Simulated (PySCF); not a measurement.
C3H7AlF2 (SMILES C[CH](C)[Al]([F])[F]), singlet, at a GFN2-xTB geometry (such geometries of metal compounds can be far from the true shape).

The PySCF input:
```python
from pyscf import gto, scf, solvent

mol = gto.Mole()
mol.atom = '''
    Al    0.15291150    0.02884268    0.82213855
    F    -0.16490820   -1.27370568    1.78598161
    F     0.37537558    1.47415530    1.58909110
    C     0.28257186   -0.13996228   -1.17795368
    C    -0.08706492    1.18627767   -1.84893486
    C    -0.57744556   -1.30777798   -1.67023008
    H     1.32312383   -0.36405880   -1.45014928
    H     0.11937922    1.14479422   -2.91878608
    H    -1.14377749    1.40936044   -1.71189095
    H     0.48843186    2.00595127   -1.42018143
    H    -0.34180907   -2.21661980   -1.11762457
    H    -0.39954512   -1.49443351   -2.72967939
    H    -1.63622745   -1.09521967   -1.53243207
'''
mol.basis = '6-31g'
mol.verbose = 4
mol.build()

mf = scf.RHF(mol)
mf = mf.PCM()
mf.with_solvent.method = 'IEF-PCM'
mf.with_solvent.eps = 2.3741
mf.with_solvent.r_probe = 0.5
mf.kernel()
```

Q: What does this run give for the dipole moment, HOMO-LUMO gap, HOMO energy, Mulliken (on the basis functions themselves) charges in atom order?

A: 
| Property | Result |
|---|---|
| dipole moment | 3.22 D |
| HOMO-LUMO gap | 13.17 eV |
| HOMO energy | -10.95 eV |
| Mulliken (on the basis functions themselves) charges in atom order | Al1 1.67, F2 -0.67, F3 -0.67, C4 -0.65, C5 -0.42, C6 -0.42, H7 0.20, H8 0.16, H9 0.15, H10 0.17, H11 0.17, H12 0.16, H13 0.15 |
